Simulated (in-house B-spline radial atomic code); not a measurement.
RPA and G0W0 on CAM-B3LYP: neutral nobelium

Configuration [Rn] 5f14 7s2, mean-field start CAM-B3LYP. Computed with a B-spline radial code for spherical atoms: all electrons, scalar-relativistic (spin-free one-electron X2C), finite nucleus, each spin shell either full or empty, empty states to l = 9 with an (l + 1/2)⁻⁴ tail; G0W0 by contour deformation at full frequency.

Without the two-electron picture change, the correlation of inner shells comes somewhat too large for so heavy an element.

Command:
```bash
python run_gw.py task.json out
```
Settings (radii: box in bohr, nucleus in fm):
```
Z                        102
electrons                102
configuration            [Rn] 5f14 7s2
hamiltonian              x2c
method                   camb3lyp
lmax                     9
rms_radius               5.89892
spin_polarised           False
box_radius               40
intervals                71
ion_configuration        [Rn] 5f14 7s1
```

Run time, properties included: 40 s on 1 thread of Arm Neoverse N1 (shared host).

Energies (hartree):

```tsv
term	value
mean-field total	-36601.77868
Hartree-Fock functional on these orbitals	-36588.97558
direct second order	-11.348
second-order exchange	2.7096
SOSEX correction	2.5194
```

(1) What is the RPA correlation energy, and what remains with SOSEX?

Quasi-particle levels (eV):

| level | occupied | mean field | Σx - vxc | Σc | QP weight | G0W0 |
| --- | --- | --- | --- | --- | --- | --- |
| 7s | yes | -5.642 | 0.12 | ? | ? | ? |

G0W0 = mean field + (Σx - vxc) + Σc, with Σc (partial-wave tail included) taken at the quasi-particle energy. Only the outer levels were computed. Levels of low weight are left out.

(2) Where does G0W0 put 7s?

(3) What does it cost to remove one electron (to [Rn] 5f14 7s1) by differences of total energies, each species on its own start (correlation terms add to the Hartree-Fock functional)?

Answers

(1) RPA gives -9.7468 hartree (-2.6 eV per electron); RPA + SOSEX gives -7.2274, and the second-order doubles -8.638 hartree (no singles). RPA lacks exchange-type terms and so overcorrelates at short range.

(2) At -6.743 eV, with Σc = -1.22 eV and a quasi-particle weight of 0.924. The tabulated removal energy is 6.626 eV (NIST, measured); the calculation leaves out spin-orbit coupling, Breit and QED terms, and what these don't explain is the method's own error.

(3) CAM-B3LYP 6.648 eV, Hartree-Fock functional 5.341 eV, + RPA 6.638 eV, + RPA + SOSEX 6.373 eV, + second order 7.300 eV. Tabulated: 6.626 eV (NIST, measured); the calculation leaves out spin-orbit coupling, Breit and QED terms, and what these don't explain is the method's own error.
